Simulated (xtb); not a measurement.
xtb input (GFN1-xTB):

```bash
xtb mol.xyz --gfn 1 --sp --chrg -1 --uhf 0
```
mol.xyz:
```
10

N     -2.28376562    -0.89663309    -0.01310033
C     -1.02723367    -0.44828422    -0.00023165
C      0.18825059    -1.25438209     0.16824801
C      1.36040218    -0.56622558     0.14628307
S      1.10106054     1.12154872    -0.08042869
C     -0.62270049     0.89820388    -0.14738099
H     -2.25819849    -1.90852533     0.11565830
H      0.13978141    -2.33048846     0.30100522
H      2.36213013    -0.95580143     0.25055452
H     -1.26663402     1.75059540    -0.29016734
```

Output:

```
           -------------------------------------------------
          |                Calculation Setup                |
           -------------------------------------------------

           -------------------------------------------------
          |                 G F N 1 - x T B                 |
           -------------------------------------------------

        Reference                      10.1021/acs.jctc.7b00118
      * Hamiltonian:
        H0-scaling (s, p, d)           1.850000    2.250000    2.000000
        zeta-weighting                 0.000000
      * Dispersion:
        s8                             2.400000
        a1                             0.630000
        a2                             5.000000
        s9                             0.000000
      * Repulsion:
        kExp                           1.500000
        rExp                           1.000000
      * Coulomb:
        alpha                          2.000000
        third order                    atomic
        anisotropic                    false
      * Halogen bond correction:
        rad-scale                      1.300000
        damping                        0.440000

          ...................................................
          :                      SETUP                      :
          :.................................................:
          :  # basis functions                  38          :
          :  # atomic orbitals                  37          :
          :  # shells                           21          :
          :  # electrons                        32          :
          :  # halogen bonds                     0          :
          :  max. iterations                   250          :
          :  Hamiltonian                  GFN1-xTB          :
          :  restarted?                      false          :
          :  GBSA solvation                  false          :
          :  PC potential                    false          :
          :  electronic temp.          300.0000000     K    :
          :  accuracy                    1.0000000          :
          :  -> integral cutoff          0.2500000E+02      :
          :  -> integral neglect         0.1000000E-07      :
          :  -> SCF convergence          0.1000000E-05 Eh   :
          :  -> wf. convergence          0.2000000E-04 e    :
          :  Broyden damping             0.4000000          :
          :  net charge                         -1          :
          :  unpaired electrons                  0          :
          ...................................................

 iter      E             dE          RMSdq      gap      omega  full diag
   1    -17.8139493 -0.178139E+02  0.972E+00    2.97       0.0  T
   2    -17.8609206 -0.469713E-01  0.560E+00    1.76       1.0  T
   3    -17.8382716  0.226489E-01  0.187E+00    2.14       1.0  T
   4    -17.8647924 -0.265207E-01  0.385E-01    1.91       1.0  T
   5    -17.8668105 -0.201813E-02  0.796E-02    1.88       1.0  T
   6    -17.8668376 -0.271256E-04  0.237E-02    1.87       1.3  T
   7    -17.8668413 -0.365048E-05  0.327E-03    1.87       9.7  T
   8    -17.8668413 -0.452577E-07  0.179E-03    1.87      17.7  T
   9    -17.8668413 -0.455151E-08  0.306E-04    1.87     103.3  T
  10    -17.8668413 -0.792330E-09  0.127E-04    1.87     249.7  T
  11    -17.8668413 -0.365930E-10  0.380E-05    1.87     831.8  T

   *** convergence criteria satisfied after 11 iterations ***

         #    Occupation            Energy/Eh            Energy/eV
      -------------------------------------------------------------
         1        2.0000           -0.6763847             -18.4054
       ...           ...                  ...                  ...
        10        2.0000           -0.2950517              -8.0288
        11        2.0000           -0.2754745              -7.4960
        12        2.0000           -0.2548116              -6.9338
        13        2.0000           -0.2224090              -6.0521
        14        2.0000           -0.2059477              -5.6041
        15        2.0000           -0.1680498              -4.5729
        16        2.0000           -0.1140057              -3.1023 (HOMO)
        17                         -0.0451839              -1.2295 (LUMO)
        18                          0.0163225               0.4442
        19                          0.0530675               1.4440
        20                          0.0738754               2.0103
        21                          0.0884143               2.4059
       ...                                ...                  ...
        37                          0.8889773              24.1903
      -------------------------------------------------------------
                  HL-Gap            0.0688218 Eh            1.8727 eV
             Fermi-level           -0.0795948 Eh           -2.1659 eV

 SCC (total)                   0 d,  0 h,  0 min,  0.011 sec
 SCC setup                      ...        0 min,  0.000 sec (  0.788%)
 Dispersion                     ...        0 min,  0.000 sec (  0.259%)
 classical contributions        ...        0 min,  0.000 sec (  0.093%)
 integral evaluation            ...        0 min,  0.002 sec ( 15.517%)
 iterations                     ...        0 min,  0.006 sec ( 53.547%)
 molecular gradient             ...        0 min,  0.003 sec ( 28.731%)
 printout                       ...        0 min,  0.000 sec (  0.988%)

         :::::::::::::::::::::::::::::::::::::::::::::::::::::
         ::                     SUMMARY                     ::
         :::::::::::::::::::::::::::::::::::::::::::::::::::::
         :: total energy             -17.664042475215 Eh    ::
         :: gradient norm              0.026576278265 Eh/a0 ::
         :: HOMO-LUMO gap              1.872737152111 eV    ::
         ::.................................................::
         :: SCC energy               -17.866841311459 Eh    ::
         :: -> electrostatic           0.148585101764 Eh    ::
         :: repulsion energy           0.207072194846 Eh    ::
         :: dispersion energy         -0.004273358601 Eh    ::
         :: halogen bond corr.         0.000000000000 Eh    ::
         :: add. restraining           0.000000000000 Eh    ::
         :: total charge              -1.000000000000 e     ::
         :::::::::::::::::::::::::::::::::::::::::::::::::::::

           -------------------------------------------------
          |                Property Printout                |
           -------------------------------------------------

    * Orbital Energies and Occupations

         #    Occupation            Energy/Eh            Energy/eV
      -------------------------------------------------------------
         1        2.0000           -0.6763847             -18.4054
       ...           ...                  ...                  ...
         4        2.0000           -0.4165992             -11.3362
         5        2.0000           -0.3924903             -10.6802
         6        2.0000           -0.3705565             -10.0834
         7        2.0000           -0.3412676              -9.2864
         8        2.0000           -0.3030779              -8.2472
         9        2.0000           -0.2973161              -8.0904
        10        2.0000           -0.2950517              -8.0288
        11        2.0000           -0.2754745              -7.4960
        12        2.0000           -0.2548116              -6.9338
        13        2.0000           -0.2224090              -6.0521
        14        2.0000           -0.2059477              -5.6041
        15        2.0000           -0.1680498              -4.5729
        16        2.0000           -0.1140057              -3.1023 (HOMO)
Note: The following floating-point exceptions are signalling: IEEE_DENORMAL
normal termination of xtb
        17                         -0.0451839              -1.2295 (LUMO)
        18                          0.0163225               0.4442
        19                          0.0530675               1.4440
        20                          0.0738754               2.0103
        21                          0.0884143               2.4059
        22                          0.0957710               2.6061
        23                          0.1228486               3.3429
        24                          0.1616961               4.4000
        25                          0.1680413               4.5726
        26                          0.1919191               5.2224
        27                          0.1966683               5.3516
       ...                                ...                  ...
        37                          0.8889773              24.1903
      -------------------------------------------------------------
                  HL-Gap            0.0688218 Eh            1.8727 eV
             Fermi-level           -0.0795948 Eh           -2.1659 eV

  Mulliken/CM5 charges         n(s)   n(p)   n(d)
     1N    -0.70599 -0.97425   1.541  4.165  0.000
     2C     0.15951  0.22482   1.036  2.804  0.000
     3C    -0.13410 -0.18106   1.066  3.069  0.000
     4C    -0.04608 -0.08440   1.039  3.007  0.000
     5S    -0.14699 -0.18605   1.915  4.187  0.045
     6C    -0.17613 -0.20760   1.024  3.152  0.000
     7H     0.12125  0.30804   0.879  0.000  0.000
     8H    -0.02131  0.03573   1.021  0.000  0.000
     9H    -0.03014  0.02638   1.030  0.000  0.000
    10H    -0.02002  0.03838   1.020  0.000  0.000

Wiberg/Mayer (AO) data.
largest (>0.10) Wiberg bond orders for each atom

 ---------------------------------------------------------------------------
     #   Z sym  total        # sym  WBO       # sym  WBO       # sym  WBO
 ---------------------------------------------------------------------------
     1   7 N    2.743 --     2 C    1.429     7 H    0.988     6 C    0.203
     2   6 C    3.978 --     1 N    1.429     6 C    1.358     3 C    1.125
     3   6 C    3.974 --     4 C    1.659     2 C    1.125     8 H    0.973
                             5 S    0.127
     4   6 C    3.951 --     3 C    1.659     5 S    1.146     9 H    0.980
                             6 C    0.130
     5  16 S    2.471 --     4 C    1.146     6 C    1.087     3 C    0.127
     6   6 C    3.808 --     2 C    1.358     5 S    1.087    10 H    0.982
                             1 N    0.203     4 C    0.130
     7   1 H    1.011 --     1 N    0.988
     8   1 H    1.008 --     3 C    0.973
     9   1 H    1.009 --     4 C    0.980
    10   1 H    1.008 --     6 C    0.982
 ---------------------------------------------------------------------------

Topologies differ in total number of bonds
Writing topology from bond orders to xtbtopo.mol

 dipole moment from electron density (au)
     X       Y       Z
   2.4099   0.0591   0.1255  total (Debye):    6.136

           -------------------------------------------------
          | TOTAL ENERGY              -17.664042475215 Eh   |
          | GRADIENT NORM               0.026576278265 Eh/α |
          | HOMO-LUMO GAP               1.872737152111 eV   |
           -------------------------------------------------

------------------------------------------------------------------------
------------------------------------------------------------------------
 total:
 SCF:
```
